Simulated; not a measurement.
`CCOBS` + H₂O → `OBS` + ethanol  (formal hydrolysis of a B–O bond)

Computed with an electronic-structure code on PBE0-D4/def2-TZVP structures; ΔE is electronic, products minus reactants. CCSD(T)/CBS is the MP2 limit (def2-TZVPP, def2-QZVPP) plus CCSD(T) − MP2 in def2-TZVPP, frozen cores. This one scheme is used for every species. Functionals use def2-TZVPP. B3LYP here is the variant with VWN-RPA as its local correlation; programs differ in this. One conformer a species, not always the lowest.

| level | ΔE (kJ/mol) | difference from CCSD(T)/CBS |
| --- | --- | --- |
| PBE-D4 | 6.3 | -5.8 |
| r2SCAN-D4 | 6.0 | -6.1 |
| PBE0-D4 | 7.0 | -5.1 |
| B3LYP-D4 | 8.9 | -3.2 |
| ωB97X-V | 6.8 | -5.3 |
| PBE | 3.0 | -9.1 |
| r2SCAN | 4.7 | -7.4 |
| HF/def2-TZVPP | 3.5 | -8.6 |
| MP2/def2-TZVPP | 11.5 | -0.6 |
| SCS-MP2/def2-TZVPP | 9.7 | -2.4 |
| CCSD/def2-TZVPP | 8.8 | -3.3 |
| HF/def2-QZVPP | 4.4 | -7.7 |
| MP2/def2-QZVPP | 13.1 | 1.0 |
| SCS-MP2/def2-QZVPP | 11.2 | -0.9 |
| HF/CBS(def2) | 4.5 | -7.6 |
| CCSD/CBS(def2) | 11.1 | -1.0 |
| CCSD(T)/CBS | 12.1 | 0 |

Largest T1 diagnostic among the species: 0.013.

The D4 term adds +5.0 kJ/mol with B3LYP and +3.1 kJ/mol with PBE0; it sums over pairs of atoms, weighted by their polarisabilities, and B3LYP, whose exchange is more repulsive, gets the larger term. In def2-TZVPP, CCSD(T) changes the Hartree–Fock value by +6.4 kJ/mol (the triples alone add +1.0 kJ/mol) and MP2 changes it by +8.0 kJ/mol.

CCSD(T)/CBS has its own doubt, a few kJ/mol and more with outer-core shells, so smaller differences from it don't rank the levels.

Wall times of runs on species here (3 to 12 atoms): CCSD(T)/def2-QZVPP single point, 1.4 s on 2 threads; B3LYP-D4/def2-TZVPP single point (4 runs), 0.25 to 4.7 s each on 2 to 4 threads; PBE0-D4/def2-TZVP relaxation (4 runs), 0.8 to 26 s each on 2 to 4 threads; PBE0-D4/def2-TZVP vibrational analysis (3 runs), 0.8 to 63 s each on 2 threads. The processor was Arm Neoverse V1 (where recorded). Some hosts were shared, and the program was a development build.
